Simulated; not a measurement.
Cn XIV, 99 electrons, occupied as [Xe] 4f14 5d10 5f14 6s1 6p6 (not the ground configuration). Method: scalar-relativistic Kohn-Sham, BLYP, spin-polarised, spherical densities, finite nucleus; open shells are filled with parallel spins first (spin-orbit coupling, left out, can overturn this in heavy ions); Fermi nuclear charge, rms radius 6.07 fm (estimated from 0.836 A^(1/3) + 0.57 fm); computed with a radial shooting solver on a logarithmic mesh with Libxc functionals.

Normalised radial functions P(r) = r R(r), r in bohr:

```
   r/bohr * 5d down, o 5f down (the largest magnitude, 1.53, reaches the edge; | marks zero, & curves that meet)
 0.001384                             &
 0.001845                             &
 0.002442                             &
  0.00323                             &
 0.004309                             &
 0.005701                             &
 0.007543                             &
  0.01006                             o*
  0.01331                             o*
  0.01761                             o *
  0.02349                             o  *
  0.03108                             o     *
  0.04113                             |o      *
  0.05485                             | o        *
  0.07258                             |    o     *
  0.09603                             |      *o
   0.1281                          *  |           o
   0.1695                *            |             o
   0.2242              *              |         o
   0.2991                          *  o
   0.3957                o            |               *
   0.5236       o                     |                          *
   0.6983      o                      |                      *
   0.9239             o               |           *
    1.222                     o       |   *
     1.63                           o |*
    2.157                             &
    2.854                             &
```

5d down: eigenvalue -489.41 eV, 2 radial nodes at r = 0.120, 0.313 bohr, <r> = 0.588 bohr, 90 % of the charge inside 0.846 bohr. 5f down: eigenvalue -287.85 eV, 1 radial node at r = 0.300 bohr, <r> = 0.688 bohr, 90 % of the charge inside 1.03 bohr.

Time and hardware: the run behind this took 0.44 s of wall time on one thread (processor not recorded).
